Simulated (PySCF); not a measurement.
Gas-phase reaction: In(CH3)3 + 3 C6H6 → InCH3 + 4 C5H6 (cyclopentadiene)

Method: PySCF energies plus ideal-gas RRHO corrections (1 bar). † marks an energy on the PBE0/def2-TZVP geometry and frequencies; other levels use their own. MP2 and CCSD(T) freeze the core. All species are closed-shell singlets. In: scalar-relativistic def2 core potential, no spin-orbit coupling. Methyl groups turn as free rotors in In(CH3)3. InCH3: computed as isolated molecules; such fragments, hydroxides, amides, oligomers or adducts are transient or little studied in the gas. MP2 isn't extrapolated to the basis-set limit; its ΔH°(298 K) is 418.6 kJ in def2-SVP and 427.2 kJ in def2-TZVPP. CCSD(T) isn't extrapolated to the basis-set limit. The harmonic model lacks anharmonicity and excited electronic states, which grow with temperature; levels with a mode under 35 cm⁻¹ are left out. Soft modes under 120 cm⁻¹ make the harmonic entropy rough for In(CH3)3.

```tsv
level	ΔE electronic, kJ	ΔH°(298 K), kJ	ΔS°(298 K), J/K	ΔG°(1200 K), kJ
BLYP/def2-TZVP†	389	382	177	173
CCSD(T)/def2-SVP†	364	357	177	148
HF/def2-TZVP†	391	383	177	174
MP2/def2-SVP†	426	419	177	210
PBE/def2-SVP	380	367	178	153
PBE0/def2-SVP†	389	381	177	173
LDA/def2-TZVP†	390	383	177	174
ωB97M-V/def2-TZVP†	391	384	177	175
```
ΔH° is lowest at CCSD(T)/def2-SVP† and highest at MP2/def2-SVP†. No reference value is set beside these.
